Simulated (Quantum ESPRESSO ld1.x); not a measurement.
All-electron atom: At in [Hg] 6p3 5f2 (not the ground configuration). Method: Dirac Kohn-Sham, rPW86 exchange with PBE correlation, spin-unpolarised, spherical densities, point nucleus; open shells fill j = l - 1/2 first; computed with ld1.x of Quantum ESPRESSO 7.5.

Spin-orbit splittings of the eigenvalues, e(l+1/2) - e(l-1/2), with zeta = 2 splitting/(2l+1) and mean radii in bohr:

shell	occ.	splitting (eV)	zeta (eV)	<r> j=l-1/2	<r> j=l+1/2
2p	6	2602	1735	0.05195	0.06125
3p	6	586.6	391.1	0.1559	0.1728
3d	10	123.2	49.28	0.1498	0.1548
4p	6	146.2	97.48	0.3632	0.3980
4d	10	27.25	10.90	0.3999	0.4109
4f	14	6.485	1.853	0.4149	0.4208
5p	6	29.59	19.73	0.8355	0.9204
5d	10	3.901	1.560	1.100	1.136
5f	2	0.003154	0.0009012	9.831	9.884
6p	3	3.585	2.390	2.215	2.476
6d	0	0.2139	0.08555	4.083	4.232

Time and hardware: the calculation behind this took 2.5 s (wall time) on one thread (processor not recorded).
